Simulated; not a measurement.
Consider the cleavage of the Si–Si bond: `C[SiH](N)[SiH2]O` + `C[SeH]` → `C[Se][SiH2]O` + `C[SiH2]N`.

Computed with an electronic-structure code on PBE0-D4/def2-TZVP structures; ΔE is electronic, products minus reactants. CCSD(T)/CBS is the MP2 limit (def2-TZVPP, def2-QZVPP) plus CCSD(T) − MP2 in def2-TZVPP, frozen cores. Functionals use def2-TZVPP. B3LYP here is the variant with VWN-RPA as its local correlation; programs differ in this. For Se outer-core shells are correlated without core-valence functions, which leaves a few kJ/mol of doubt a bond. Scalar relativity is left out up to krypton. Each species was taken in one conformer, which may not be the lowest.

`C[SiH](N)[SiH2]O`:

```xyz
14

C    -1.182    1.532    0.046
Si   -0.552   -0.163    0.523
N    -0.864   -1.221   -0.832
Si    1.795   -0.255    0.605
O     2.207   -0.547   -0.974
H    -0.986    2.250    0.846
H    -0.689    1.891   -0.860
H    -2.261    1.517   -0.131
H    -1.225   -0.583    1.793
H    -0.712   -2.212   -0.707
H    -1.719   -1.080   -1.351
H     2.313   -1.338    1.492
H     2.435    1.014    1.050
H     1.439   -0.804   -1.499
```

`C[SeH]`:

Z-matrix (Å, degrees):
```
C
Se 1 1.949
H 1 1.088 2 110.6
H 1 1.087 2 110.6 3 -123.3
H 1 1.089 2 106.0 3 118.4
H 2 1.468 1 95.4 3 61.7
```

`C[Se][SiH2]O`:

Cartesian coordinates in Å:
```
C -0.878 1.388 -0.720
Se -1.342 0.380 0.894
Si 0.505 -0.906 0.934
O 0.580 -1.845 -0.420
H -0.764 0.707 -1.559
H 0.035 1.959 -0.558
H -1.705 2.069 -0.909
H 0.386 -1.721 2.168
H 1.737 -0.070 0.982
H 1.446 -1.961 -0.813
```

`C[SiH2]N`:

```xyz
10

C     0.656    1.075   -0.609
Si   -0.142   -0.594   -0.326
N    -0.784   -0.878    1.245
H     1.030    1.153   -1.634
H     1.499    1.230    0.069
H    -0.059    1.887   -0.450
H     0.878   -1.650   -0.574
H    -1.268   -0.745   -1.288
H    -0.173   -1.046    2.027
H    -1.637   -0.432    1.540
```

| level | ΔE (kcal/mol) |
| --- | --- |
| B3LYP | -18.0 |
| HF/def2-TZVPP | -21.5 |

Q: What does CCSD(T)/CBS give? (An estimate is asked.)

A: the program gave: -19.1 kcal/mol. The listed levels differ from it by 1.1, -2.4 kcal/mol.

Largest T1 diagnostic among the species: 0.011.

From PBE to PBE0 (25 % exact exchange), in def2-TZVPP and without D4, ΔE moves by −1.3 kcal/mol. In def2-TZVPP, CCSD(T) changes the Hartree–Fock value by +3.6 kcal/mol (the triples alone add +0.4 kcal/mol) and MP2 changes it by +1.1 kcal/mol.

CCSD(T)/CBS has its own doubt, a few kJ/mol and more with outer-core shells, so smaller differences from it don't rank the levels.

Wall times of runs on species here (6 to 14 atoms): PBE0-D4/def2-TZVPP single point (4 runs), 1.5 to 3.2 s each; MP2/def2-QZVPP single point (4 runs), 9.5 to 26 s each; PBE0-D4/def2-TZVP relaxation (4 runs), 9.5 to 55 s each; CCSD(T)/def2-TZVPP single point (4 runs), 17 s to 6.7 min each; PBE0-D4/def2-TZVP vibrational analysis (3 runs), 43 s to 2.8 min each. They ran on 2 to 4 threads of Arm Neoverse V2 or Intel Xeon Platinum 8488C (where recorded). Some hosts were shared, and the program was a development build.
